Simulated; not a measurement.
Results of a calculation; reference values are marked as such.
Rn18+, 68 electrons, occupied as [Xe] 4f14. Code: a radial shooting solver on a logarithmic mesh with Libxc functionals. Model: Dirac Kohn-Sham, PBE, spin-unpolarised, spherical densities, finite nucleus; Fermi nuclear charge, rms radius 5.6915 fm.

Normalised radial functions P(r) = r R(r) (large component), r in bohr:

```
   r/bohr * 5p1/2 (the largest magnitude, 1.36, reaches the edge; | marks zero)
0.0007593                             *
 0.001133                             *
  0.00169                             |*
 0.002521                             |*
 0.003761                             |*
  0.00561                             | *
 0.008303                             |  *
  0.01239                             |    *
  0.01848                             |      *
  0.02757                             |       *
  0.04113                             |     *
  0.06135                            *|
  0.09153                   *         |
   0.1355                    *        |
   0.2021                             |      *
   0.3015                             |               *
   0.4497                        *    |
   0.6709  *                          |
    1.001          *                  |
    1.493                         *   |
     2.21                             *
```

5p1/2: eigenvalue -501.94 eV, 3 radial nodes at r = 0.0586, 0.174, 0.418 bohr, <r> = 0.757 bohr, 90 % of the charge inside 1.07 bohr.

The run behind this needed 0.14 s of wall time on one thread (processor not recorded).
